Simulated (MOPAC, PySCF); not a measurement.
[W(F)3(CH3)3], neutral singlet in the gas phase. 

Cartesian coordinates (Å):
```xyz
16

W     -0.2594     0.1027    -0.0448
F     -1.6191     1.3532     0.3927
F     -0.8832     0.4838    -1.7748
F     -0.5258    -0.7254     1.6144
C      1.0897     1.3233     1.0651
H      1.2613     2.2374     0.4729
H      2.0534     0.8564     1.3097
H      0.5456     1.5876     1.9857
C     -0.3135    -1.9573    -0.6052
H     -1.3498    -2.2415    -0.3361
H      0.3803    -2.5729    -0.0125
H     -0.1644    -2.1220    -1.6800
C      1.5882    -0.0420    -1.1593
H      1.4434    -0.5505    -2.1221
H      2.3256    -0.6003    -0.5565
H      2.0006     0.9610    -1.3524
```
Charge 0, spin multiplicity 1.

All levels are single points at this geometry (r2SCAN-D4/def2-SVP); Pople sets use spherical d functions. Orbital energies aren't observables, and empty levels follow the basis.

```json
[
 {"level": "B3LYP-D3(BJ)/def2-TZVP in PySCF", "HOMO (eV)": "-8.07", "LUMO (eV)": "-3.52", "gap (eV)": "4.54", "dipole (D)": "2.49", "vertical IE, Delta-SCF (eV)": "–"},
 {"level": "PBE-D3(BJ)/def2-TZVP in PySCF", "HOMO (eV)": "-6.91", "LUMO (eV)": "-4.13", "gap (eV)": "2.77", "dipole (D)": "2.18", "vertical IE, Delta-SCF (eV)": "–"},
 {"level": "TPSSh-D3(BJ)/def2-TZVP in PySCF", "HOMO (eV)": "-7.51", "LUMO (eV)": "-3.72", "gap (eV)": "3.79", "dipole (D)": "2.31", "vertical IE, Delta-SCF (eV)": "–"},
 {"level": "B3LYP/6-311+G** (LANL2DZ on W) in PySCF", "HOMO (eV)": "-8.32", "LUMO (eV)": "-3.99", "gap (eV)": "4.33", "dipole (D)": "3.03", "vertical IE, Delta-SCF (eV)": "–"},
 {"level": "BP86/6-31G* (LANL2DZ on W) in PySCF", "HOMO (eV)": "-6.90", "LUMO (eV)": "-4.22", "gap (eV)": "2.68", "dipole (D)": "2.15", "vertical IE, Delta-SCF (eV)": "–"},
 {"level": "PBE/6-31G* (LANL2DZ on W) in PySCF", "HOMO (eV)": "-6.80", "LUMO (eV)": "-4.10", "gap (eV)": "2.69", "dipole (D)": "2.14", "vertical IE, Delta-SCF (eV)": "9.60"},
 {"level": "SVWN5/6-31G* (LANL2DZ on W) in PySCF", "HOMO (eV)": "-6.91", "LUMO (eV)": "-4.29", "gap (eV)": "2.61", "dipole (D)": "2.26", "vertical IE, Delta-SCF (eV)": "9.75"},
 {"level": "PM6 in MOPAC", "HOMO (eV)": "-8.73", "LUMO (eV)": "-0.23", "gap (eV)": "8.50", "dipole (D)": "2.12", "vertical IE, Delta-SCF (eV)": "–"},
 {"level": "PM7 in MOPAC", "HOMO (eV)": "-11.68", "LUMO (eV)": "-1.83", "gap (eV)": "9.85", "dipole (D)": "1.52", "vertical IE, Delta-SCF (eV)": "–"}
]
```
